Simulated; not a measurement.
`FBBF` + `OC(F)(F)F` → `FBOC(F)(F)F` + `BF` at 500 K and 1 bar (cleavage of the B–B bond).

Program: an electronic-structure code. Geometries: PBE0-D4/def2-TZVP. ΔE: electronic, gas phase. CCSD(T)/CBS adds triple-zeta CCSD(T) − MP2 to the extrapolated MP2 energy (def2 sets, frozen cores). This one scheme is used for every species. Each species was taken in one conformer, which may not be the lowest.

```
      species  CCSD(T)/CBS energy (Eh)  H − E (kJ/mol)  S (J/(mol·K))
       `FBBF`               -250.44368           109.1          328.5
  `OC(F)(F)F`               -413.21409           107.2          331.6
`FBOC(F)(F)F`               -537.90160           135.6          398.3
         `BF`               -125.82039            77.9          244.4
```

H − E and S are ideal-gas, rigid-rotor, harmonic terms from PBE0-D4/def2-TZVP, for one conformer and one mirror image of each species. 1 Eh = 2625.50 kJ/mol, R = 8.31446 J/(mol·K).

**Question.** By hand: ΔE, ΔH, ΔS and ΔG.

**Answer.** ΔE = (-537.90160) + (-125.82039) − (-250.44368) − (-413.21409) = -0.06422 Eh = -168.6 kJ/mol. Δ(H − E) = 135.6 + 77.9 − 109.1 − 107.2 = -2.8, so ΔH = -171.4 kJ/mol. ΔS = 398.3 + 244.4 − 328.5 − 331.6 = -17.4 J/(mol·K). ΔG = -171.4 − 500 × (-17.4)/1000 = -162.7 kJ/mol.

**Question.** By hand: the equilibrium constant, and the temperature at which ΔG would vanish if ΔH and ΔS stayed fixed.

**Answer.** log₁₀ K = −ΔG/(RT ln 10) = 17.0. ΔG = 0 at ΔH/ΔS = 9851 K, far beyond where these terms or the molecules hold.

ΔH outweighs TΔS. A doubt of 5 kJ/mol in ΔE shifts log₁₀ K by 0.5 here. Other conformers and mirror images would add mixing entropy, several J/(mol·K) or more a flexible species. These are equilibria of isolated gas molecules and say nothing of rates. Largest T1 diagnostic: 0.014 (customary marks: 0.02 for closed shells, 0.045 for open ones).

Wall times of runs on species here (4 to 8 atoms): PBE0-D4/def2-TZVP relaxation (4 runs), 1.9 to 28 s each; PBE0-D4/def2-TZVP vibrational analysis (4 runs), 2.1 to 83 s each. They ran on 2 to 4 threads of Arm Neoverse V2 or Intel Xeon Platinum 8488C (where recorded). Some hosts were shared with other jobs. The program was a development build.
